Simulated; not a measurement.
Species: Cs+. Configuration: [Xe]. Calculated with a radial shooting solver on a logarithmic mesh with Libxc functionals: Dirac Kohn-Sham, PBE, spin-unpolarised, spherical densities, point nucleus.

Normalised radial functions P(r) = r R(r) (large component), r in bohr:

r           4d5/2    5d5/2
0.001681   0.0000   0.0000
0.001957   0.0000   0.0000
0.002278   0.0000   0.0000
0.002652   0.0000   0.0000
0.003087   0.0001   0.0000
0.003594   0.0001   0.0000
0.004184   0.0002   0.0000
0.00487    0.0003   0.0001
0.00567    0.0004   0.0001
0.006601   0.0007   0.0001
0.007684   0.0010   0.0002
0.008946   0.0016   0.0003
0.01033    0.0023   0.0005
0.01203    0.0035   0.0007
0.014      0.0054   0.0011
0.0163     0.0081   0.0016
0.01898    0.0121   0.0024
0.02209    0.0181   0.0036
0.02572    0.0267   0.0054
0.02994    0.0389   0.0078
0.03485    0.0562   0.0113
0.04058    0.0801   0.0161
0.04724    0.1124   0.0226
0.05499    0.1550   0.0312
0.06402    0.2095   0.0421
0.07453    0.2765   0.0555
0.08676    0.3551   0.0712
0.101      0.4418   0.0885
0.1176     0.5293   0.1057
0.1369     0.6063   0.1207
0.1594     0.6570   0.1300
0.1855     0.6630   0.1299
0.216      0.6054   0.1165
0.2514     0.4702   0.0871
0.2927     0.2535   0.0412
0.3408    -0.0333  -0.0182
0.3967    -0.3618  -0.0844
0.4618    -0.6892  -0.1467
0.5376    -0.9662  -0.1928
0.6259    -1.1475  -0.2108
0.7286    -1.2062  -0.1928
0.8483    -1.1431  -0.1370
0.9875    -0.9849  -0.0487
1.15      -0.7741   0.0619
1.328     -0.5662   0.1759
1.546     -0.3713   0.2936
1.799     -0.2199   0.3967
2.095     -0.1163   0.4753
2.439     -0.0542   0.5232
2.839     -0.0219   0.5387
3.305     -0.0075   0.5245
3.848     -0.0021   0.4852
4.479     -0.0005   0.4238
5.214     -0.0001   0.3450
6.07      0.0000   0.2592
7.067     0.0000   0.1787
8.227     0.0000   0.1123
9.578     0.0000   0.0637
11.15     0.0000   0.0321
12.98     0.0000   0.0141

4d5/2: eigenvalue -78.467 eV, 1 radial node at r = 0.335 bohr, <r> = 0.841 bohr, 90 % of the charge inside 1.27 bohr. 5d5/2 (empty): eigenvalue -4.359 eV, 2 radial nodes at r = 0.326, 1.06 bohr, <r> = 3.74 bohr, 90 % of the charge inside 5.88 bohr.

Timing: the calculation behind this took 0.17 s of wall time on one thread (processor not recorded).
